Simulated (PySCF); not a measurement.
**GeBH5O3**

GeBH5O3 is a small molecule, neutral, singlet. The structure, one conformer, was relaxed in the gas phase by PBE0-D3(BJ)/def2-SVP. No frequency run checks that it is a minimum.

SMILES: OB(O)[O][GeH3]

```xyz
10

O    -2.234   -0.657    0.563
B    -1.061   -0.119    0.115
O    -1.087    1.018   -0.643
O     0.133   -0.700    0.414
Ge    1.701   -0.025   -0.146
H    -2.071   -1.452    1.080
H    -1.983    1.336   -0.788
H     1.880    1.384    0.439
H     1.725   -0.012   -1.682
H     2.745   -0.999    0.419
```
Atoms count from 1 in this order.

Shieldings: GIAO PBE0/pcSseg-2. Shifts are against computed references at the same level: H TMS (σ 31.24 ppm). Core levels by delta-SCF with SCAN, pcX-2 on the ionised atom and pcseg-1 elsewhere, spin-free X2C; from the vacuum level, for chosen atoms.

(1) Give the NMR and core-level values of the distinct atoms.

(2) Which of O1, O3, O4 holds its core electrons tightest, and by how much against the loosest?

(3) By CAM-B3LYP/def2-SVPD (TDDFT singlets, Tamm-Dancoff triplets, ionisation by delta-SCF), where does absorption start, and what does vertical ionisation take?

Results:

(1) 
```
    atoms   bonded to  σ (ppm)  δ (ppm)  core level (eV)
       O1   1 B + 1 H    245.4        -        1s 539.03
       B2         3 O     80.9        -        1s 198.00
       O3   1 B + 1 H    250.7        -        1s 539.08
       O4  1 B + 1 Ge    271.9        -        1s 537.78
      Ge5   1 O + 3 H   1424.6        -                -
       H6         1 O    28.43     2.82                -
       H7         1 O    28.36     2.88                -
H8 H9 H10        1 Ge    26.13     5.11                -
```

Values are those of this one static structure, with the three H of a rotating XH3 group averaged; atoms that internal rotation interchanges would show their mean in an NMR spectrum.

(2) O3 (bonded to 1 B + 1 H), by 1.30 eV over O4 (bonded to 1 B + 1 Ge).

(3) The first singlet with intensity lies at 7.89 eV (f 0.029); what lies below it is dark. The lowest singlet lies at 7.47 eV (f 0.001), the strongest of the first 6 at 8.23 eV (f 0.069), the lowest triplet at 7.14 eV; vertical ionisation takes 11.16 eV.

Shieldings and excitations lack spin-orbit coupling, which matters at and next to atoms heavier than Zn.

Timing: 3 timed runs behind this (inputs of 10 atoms) took 20 s to 1.8 min of wall time each, on one thread of Arm Neoverse V1. For example: PBE0/pcSseg-2 NMR shielding, 36 s; TDDFT CAM-B3LYP/def2-SVPD, 1.8 min. This isn't a like-for-like benchmark. The hosts were shared with other jobs.
